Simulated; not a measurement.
`C=C1C[SiH]1[SiH3]` + `[OH][SbH2]` → `[SiH3][O][SbH2]` + `C=C1C[SiH2]1`  (cleavage of the Si–Si bond)

Calculated with an electronic-structure code (gas phase, PBE0-D4/def2-TZVP geometries, no zero-point term in ΔE). CCSD(T)/CBS is the MP2 limit (def2-TZVPP, def2-QZVPP) plus CCSD(T) − MP2 in def2-TZVPP, frozen cores. Functionals use def2-TZVPP. B3LYP here is the variant with VWN-RPA as its local correlation; programs differ in this. HSE06 is defined as in plane-wave codes. def2 core potentials past Kr. For Sb outer-core shells are correlated without core-valence functions, which leaves a few kJ/mol of doubt a bond.

`C=C1C[SiH]1[SiH3]`:

```xyz
13

C    -0.857   -0.976   -2.010
C    -0.364   -0.845   -0.793
C    -0.757   -1.218    0.604
Si    0.860   -0.268    0.435
Si    0.877    1.984    1.000
H    -0.336   -0.584   -2.877
H    -1.801   -1.485   -2.191
H    -0.706   -2.275    0.859
H    -1.630   -0.724    1.027
H     2.116   -1.043    0.585
H     1.334    2.184    2.401
H     1.775    2.754    0.098
H    -0.512    2.496    0.861
```

`[OH][SbH2]`:

```xyz
5

O     0.528   -1.076   -0.157
Sb    0.124    0.846    0.039
H     1.468   -1.193   -0.315
H    -1.250    0.794   -0.983
H    -0.871    0.629    1.416
```

`[SiH3][O][SbH2]`:

```xyz
8

Si    1.333    0.272    0.356
O    -0.264   -0.068    0.379
Sb   -1.530   -0.608   -1.023
H     1.559    1.743    0.365
H     1.980   -0.290   -0.866
H     1.974   -0.322    1.558
H    -2.514   -1.495    0.064
H    -2.539    0.767   -0.834
```

`C=C1C[SiH2]1`:

Z-matrix (Å, degrees):
```
C
C 1 1.508
Si 1 1.868 2 64.1
H 1 1.089 2 116.7 3 -111.4
H 1 1.089 2 116.7 3 111.4
C 2 1.320 1 136.8 3 179.9
H 3 1.479 1 119.4 2 -105.7
H 3 1.480 1 119.4 2 105.7
H 6 1.088 2 121.7 1 0.1
H 6 1.085 2 121.5 1 180.0
```

| level | ΔE (kJ/mol) | difference from CCSD(T)/CBS |
| --- | --- | --- |
| PBE-D4 | -60.5 | 27.2 |
| B97M-V | -83.3 | 4.4 |
| HSE06-D4 | -69.5 | 18.2 |
| CAM-B3LYP-D4 | -95.6 | -7.9 |
| ωB97X-V | -87.2 | 0.5 |
| ωB97M-V | -91.4 | -3.7 |
| PBE | -61.2 | 26.5 |
| BLYP | -82.1 | 5.6 |
| r2SCAN | -79.5 | 8.2 |
| B3LYP | -88.7 | -1.0 |
| LC-ωPBE | -81.6 | 6.1 |
| HF/def2-SVP | -112.3 | -24.6 |
| CCSD(T)/def2-SVP | -88.3 | -0.6 |
| CCSD/def2-TZVPP | -92.7 | -5.0 |
| MP2/def2-QZVPP | -94.5 | -6.8 |
| SCS-MP2/def2-QZVPP | -100.0 | -12.3 |
| CCSD(T)/CBS | -87.7 | 0 |

Largest T1 diagnostic among the species: 0.014.

From r2SCAN to r2SCAN0 (25 % exact exchange), in def2-TZVPP and without D4, ΔE moves by −4.8 kJ/mol. In def2-TZVPP, CCSD(T) changes the Hartree–Fock value by +30.3 kJ/mol (the triples alone add +4.9 kJ/mol) and MP2 changes it by +24.4 kJ/mol. Leaving LDA and LC-ωPBE aside and taking each functional with its dispersion term where it has one, the values, not all of them listed here, spread over 40.3 kJ/mol, from BHLYP-D4 to PBE-D4.

CCSD(T)/CBS has its own doubt, a few kJ/mol and more with outer-core shells, so smaller differences from it don't rank the levels.

Wall-clock times of runs on species here (5 to 13 atoms): PBE-D4/def2-TZVPP single point (4 runs), 1.2 to 2.9 s each; BHLYP-D4/def2-TZVPP single point (4 runs), 1.2 to 3 s each; CAM-B3LYP-D4/def2-TZVPP single point (4 runs), 1.4 to 3.3 s each; B97M-V/def2-TZVPP single point (4 runs), 4.3 to 11 s each; MP2/def2-QZVPP single point (4 runs), 4.6 to 23 s each; PBE0-D4/def2-TZVP vibrational analysis (4 runs), 27 s to 2.2 min each. They ran on 2 to 4 threads of Arm Neoverse V1 or Arm Neoverse V2 (where recorded). Some hosts were shared, and the program was a development build.
